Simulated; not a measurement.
Consider the formal exchange of groups at the Al–O bond: `C[O][Al]([CH3])[SiH3]` + `C=C` → `C=[CH][Al]([CH3])[SiH3]` + CH₃OH.

Calculated with an electronic-structure code (gas phase, PBE0-D4/def2-TZVP geometries, no zero-point term in ΔE). CBS: MP2 limit from def2 TZ/QZ plus the TZ coupled-cluster correction, frozen cores. This one scheme is used for every species. DFT in def2-TZVPP. One conformer a species, not always the lowest.

`C[O][Al]([CH3])[SiH3]`:

Cartesian coordinates in Å:
```
C -1.633 1.814 -0.358
O -0.965 1.015 0.573
Al 0.174 -0.232 0.481
C 0.779 -1.013 2.155
Si 0.956 -0.923 -1.748
H -2.716 1.698 -0.245
H -1.390 2.869 -0.193
H -1.372 1.564 -1.394
H 0.320 -0.522 3.016
H 1.866 -0.936 2.257
H 0.537 -2.079 2.201
H 2.367 -0.493 -1.981
H 0.142 -0.356 -2.863
H 0.935 -2.407 -1.901
```

`C=C`:

```xyz
6

C    -0.304    0.566   -0.156
C     0.304   -0.566    0.156
H    -1.018    0.623   -0.971
H    -0.113    1.485    0.389
H     1.018   -0.623    0.971
H     0.113   -1.485   -0.389
```

`C=[CH][Al]([CH3])[SiH3]`:

Z-matrix (Å, degrees):
```
C
Al 1 1.954
H 1 1.092 2 113.5
H 1 1.096 2 110.5 3 121.2
H 1 1.096 2 110.6 3 -121.3
C 2 1.945 1 120.8 3 179.4
Si 2 2.465 1 123.1 3 -0.6
C 6 1.336 2 120.7 1 -180.0
H 6 1.091 2 122.9 1 0.0
H 7 1.494 2 112.0 1 -120.6
H 7 1.494 2 111.9 1 120.3
H 7 1.492 2 112.8 1 -0.1
H 8 1.089 6 123.1 2 180.0
H 8 1.089 6 121.8 2 0.0
```

CH₃OH:

Cartesian coordinates in Å:
```
C 0.082 -0.336 -0.085
O -0.440 0.714 0.696
H -0.093 -1.261 0.465
H 1.162 -0.238 -0.250
H -0.416 -0.420 -1.059
H -0.295 1.541 0.232
```

Problem. Is it downhill or uphill in electronic energy at CCSD(T)/CBS, and by how much? (Estimate.)

Solution. The program gave: Uphill: ΔE = +133.1 kJ/mol.

Problem. What do these levels give: PBE-D4, HF/def2-TZVPP, CCSD/def2-TZVPP, HF/def2-QZVPP, MP2/def2-QZVPP, HF/CBS(def2)? (Best estimate.)

Solution. The program gave: PBE-D4 127.5, HF/def2-TZVPP 141.3, CCSD/def2-TZVPP 135.2, HF/def2-QZVPP 142.2, MP2/def2-QZVPP 134.5, HF/CBS(def2) 142.4 kJ/mol.

Largest T1 diagnostic among the species: 0.013.

In def2-TZVPP, CCSD(T) changes the Hartree–Fock value by −7.7 kJ/mol (the triples alone add −1.6 kJ/mol) and MP2 changes it by −6.8 kJ/mol.

Wall times of runs on species here (6 to 14 atoms): PBE-D4/def2-TZVPP single point (4 runs), 0.65 to 3.4 s each on 2 to 4 threads; PBE0-D4/def2-TZVP relaxation (4 runs), 2.9 s to 2.7 min each on 2 to 4 threads; MP2/def2-QZVPP single point (2 runs), 30 to 35 s each on 4 threads; CCSD(T)/def2-TZVPP single point (4 runs), 2.7 s to 13 min each on 2 to 4 threads. They ran on various AMD EPYC, Arm Neoverse and Intel Xeon processors (where recorded). Some hosts were shared, so the times are rough. The program was a development build.
